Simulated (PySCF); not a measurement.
One of the candidates below gave these computed data.

All candidates are C4H14FNSi3.

- 13C NMR: chemical shifts (computed TMS as zero) by class: 166.8 (1 C), 81.6 (1 C), 39.6 (1 C), 19.3 (1 C) ppm [GIAO PBE0/pcSseg-1]
- Rotational structure: rotational constants A, B, C: 1.114, 0.591, 0.549 GHz [GFN2-xTB]
- NMR, other nuclei: isotropic shieldings of nuclei other than C and H, by class: -105 (1 N), 462 (1 F), 397 (1 Si), 462 (2 Si) ppm [GIAO PBE0/pcSseg-1]
- Dipole: 1.98 D [PBE0/pcSseg-1]
- 1H NMR: chemical shifts (computed TMS as zero) by class: 7.62 (1 H), 5.13 (2 H), 3.57 (6 H), 3.31 (3 H), 1.64 (2 H) ppm [GIAO PBE0/pcSseg-1]

The electronic properties come from PySCF, for the isolated species, density fitting. Levels stand in brackets. Isolated species at its GFN2-xTB geometry (one conformer only). GFN2-xTB frequencies show an imaginary mode (30i cm⁻¹), so this geometry is no minimum at that level. NMR classes are plain means over equivalent atoms (diastereotopic ones count apart unless rotation or inversion swaps them), as if these changed places fast.

Question: Which candidate is it?
A. `C/N=C\C[Si]([SiH3])([SiH3])CF`
B. `CC[C@@H]1[SiH2][Si@@H](N[SiH3])[C@@H]1F`
C. `F[SiH2][SiH2]N(C[SiH3])C1CC1`
D. `F[C@@H]1C[C@H]([SiH3])[Si@@H](N[SiH3])C1`
E. `F[Si@H](N[SiH3])C1(C[SiH3])CC1`

Answer: A. It is `C/N=C\C[Si]([SiH3])([SiH3])CF`. Numbering: `[CH3:1]/[N:2]=[CH:3]\[CH2:4][Si:5]([SiH3:6])([SiH3:7])[CH2:8][F:9]`. Its formula, C4H14FNSi3, gives 1 degree of unsaturation: 0 rings and 1 π bond in the structure found. 4 carbons fall into 4 classes; from least to most shielded: imine carbon [C3] (166.8 ppm), sp3 C–F carbon [C8] (81.6 ppm), N-methyl carbon [C1] (39.6 ppm), sp3 carbon bound to silicon [C4] (19.3 ppm). Hydrogen classes from least to most shielded: 1 H on an imine carbon, C3 (7.62 ppm), 2 H on an sp3 C–F carbon, C8 (5.13 ppm), 6 H on 2 SiH3 silicons, Si6/Si7 (3.57 ppm), 3 H on an N-methyl carbon, C1 (3.31 ppm, a mean of values up to 1.5 ppm apart in this geometry), 2 H on an sp3 carbon bound to silicon, C4 (1.64 ppm). The other shieldings belong to: -105 ppm, imine nitrogen [N2]; 462 ppm, alkyl fluorine [F9]; 397 ppm, four-coordinate silicon [Si5]; 462 ppm, SiH3 silicon [Si6/Si7]. The optimised geometry has point group C1 and is an asymmetric top.

The others, at the same levels:
- `F[C@@H]1C[C@H]([SiH3])[Si@@H](N[SiH3])C1` fails: its computed 13C shifts are 99.5 (1 C), 41.5 (1 C), 25.6 (1 C), 3.6 (1 C) ppm, 1H shifts are 5.46 (1 H), 5.29 (1 H), 4.78 (3 H), 4.06 (3 H), 2.28 (1 H), 2.04 (1 H), 1.57 (1 H), 0.64 (1 H), 0.57 (1 H), -0.15 (1 H) ppm and rotational constant A is 1.417 GHz (against 1.114 GHz).
- `F[Si@H](N[SiH3])C1(C[SiH3])CC1` fails: its computed 13C shifts are 19.6 (1 C), 15.7 (1 C), 11.0 (1 C), 5.6 (1 C) ppm, 1H shifts are 5.11 (1 H), 4.84 (3 H), 3.85 (3 H), 1.24 (1 H), 1.06 (1 H), 1.01 (1 H), 0.59 (1 H), 0.29 (1 H), 0.24 (1 H), -0.07 (1 H) ppm and rotational constant A is 1.252 GHz (against 1.114 GHz).
- `CC[C@@H]1[SiH2][Si@@H](N[SiH3])[C@@H]1F` fails: its computed 13C shifts are 106.3 (1 C), 41.6 (1 C), 26.0 (1 C), 17.1 (1 C) ppm, 1H shifts are 5.42 (1 H), 5.36 (1 H), 4.83 (3 H), 4.66 (1 H), 4.61 (1 H), 1.88 (1 H), 1.73 (1 H), 1.70 (1 H), 1.02 (3 H), -0.44 (1 H) ppm and rotational constant A is 1.964 GHz (against 1.114 GHz).
- `F[SiH2][SiH2]N(C[SiH3])C1CC1` fails: it has 3 carbon classes against 4; its computed 13C shifts are 38.6 (1 C), 36.1 (1 C), 8.5 (2 C) ppm, 1H shifts are 5.73 (2 H), 5.02 (2 H), 3.96 (3 H), 2.61 (2 H), 2.45 (1 H), 0.36 (2 H), 0.34 (2 H) ppm and rotational constant A is 1.467 GHz (against 1.114 GHz).

Each candidate is one conformer, not necessarily the lowest. Dipoles, sizes and rotational constants follow the conformer. The torsions of the flexible species, by atom-mapped SMILES:
- `[CH3:1]/[N:2]=[CH:3]\[CH2:4][Si:5]([SiH3:6])([SiH3:7])[CH2:8][F:9]`: N2–C3–C4–Si5 93°, C3–C4–Si5–Si6 -173°, C4–Si5–C8–F9 177°
- `[F:1][Si@H:2]([NH:3][SiH3:4])[C:5]1([CH2:6][SiH3:7])[CH2:8][CH2:9]1`: F1–Si2–N3–Si4 51°, F1–Si2–C5–C6 160°, Si2–C5–C6–Si7 64°
- `[CH3:1][CH2:2][C@@H:3]1[SiH2:4][Si@@H:5]([NH:6][SiH3:7])[C@@H:8]1[F:9]`: C1–C2–C3–Si4 -64°, Si4–Si5–N6–Si7 -163°
- `[F:1][SiH2:2][SiH2:3][N:4]([CH2:5][SiH3:6])[CH:7]1[CH2:8][CH2:9]1`: F1–Si2–Si3–N4 153°, Si2–Si3–N4–C5 -158°, Si3–N4–C5–Si6 135°, Si3–N4–C7–C8 104°

The conformers of `F[C@@H]1C[C@H]([SiH3])[Si@@H](N[SiH3])C1` aren't listed.

Timing: 5 timed runs behind this (PBE0/pcSseg-1 NMR shielding; inputs of 23 atoms) took 99 s to 2.1 min of wall time each (median 1.8 min), on one thread of Arm Neoverse N1. The hosts were shared with other jobs, which can slow a run.
